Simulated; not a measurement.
A nudged elastic band was laid between two geometries of CH3AlF2 + H2 (9 atoms, charge 0, multiplicity 1).

The calculation used RKS BHLYP-D4/def2-SVPD.

* movable images: 5
* climbing image: yes
* spring: 5.0 eV/Å²
* optimiser: quadratic models (default)
* start path: through a guess of the saddle point
* force threshold: 0.05 eV/Å
* iteration limit: 60
* end points: relaxed

Image 0:

```xyz
9
Properties=species:S:1:pos:R:3
Al -0.098 0.166 0.177
F -0.146 0.511 1.803
F 1.411 0.188 -0.522
C -1.701 0.024 -0.875
H -2.502 -0.468 -0.316
H -2.071 1.013 -1.162
H -1.530 -0.538 -1.797
H 0.370 -2.064 0.415
H 0.081 -1.914 1.098
```

Image 6:

```xyz
9
Properties=species:S:1:pos:R:3
Al -0.161 -0.901 -0.163
F -0.135 -0.202 1.795
F 1.263 0.060 -0.116
C -1.732 -0.087 -0.952
H -2.654 -0.493 -0.522
H -1.750 0.998 -0.809
H -1.781 -0.272 -2.030
H 0.100 -2.436 0.013
H 0.664 0.249 1.603
```

**Question.** Which bonds break or form, and what moves?

**Answer.** Bonds broken: H8–H9. Bonds formed: Al1–H8, F2–H9. CH3AlF2 + H2 becomes CH5AlF2.

**Question.** What energy profile does the band end with?

**Answer.** The forces met the threshold. The highest image is number 3 of 0 to 6, 35.0 kcal/mol above the first end and 8.9 kcal/mol above the last; the last end lies 26.1 kcal/mol above the first. Neighbouring images differ by up to 1.3 eV, so the band resolves the path poorly. A vibrational analysis at the climbing image gives one clearly imaginary mode, 927i cm⁻¹, and a faint second one (28i cm⁻¹) that may be numerical noise or a soft torsion: probably a first-order saddle point. The orbitals stay closed-shell, which can raise the energy where a bond breaks towards radicals; this wasn't checked here.

```
image  path coordinate (Å)  energy (kcal/mol)  H8–H9 (Å)  Al1–H8 (Å)  F2–H9 (Å)
    0                 0.00                0.0       0.76        2.29       2.54
    1                 0.71                0.2       0.76        2.30       2.46
    2                 1.43                5.1       0.77        2.05       1.85
    3                 2.14               35.0       1.18        1.69       1.07
    4                 2.99               30.0       2.24        1.59       0.92
    5                 3.84               28.8       2.95        1.57       0.92
    6                 4.69               26.1       3.17        1.57       0.94
```

**Question.** What is the geometry of the highest image?

**Answer.** 
```xyz
9
Properties=species:S:1:pos:R:3:forces:R:3
Al -0.024 -0.408 -0.121 -0.03 0.01 -0.02
F -0.005 -0.010 1.752 0.01 0.00 0.00
F 1.433 0.111 -0.739 0.00 0.00 0.02
C -1.711 -0.028 -0.970 0.01 -0.03 -0.01
H -2.464 -0.784 -0.730 -0.01 0.01 0.00
H -2.109 0.939 -0.646 0.01 0.02 0.00
H -1.613 0.012 -2.058 -0.01 0.00 0.01
H 0.179 -1.856 0.732 0.02 0.00 0.01
H 0.127 -1.059 1.602 0.00 0.00 -0.01
```

The band took 13 iterations and roughly 10 core-minutes.

Run time: 2.7 min on 4 threads of Intel(R) Xeon(R) Platinum 8259CL CPU @ 2.50GHz (Skylake/Cascade Lake) (shared host), peak memory 0.32 GiB.
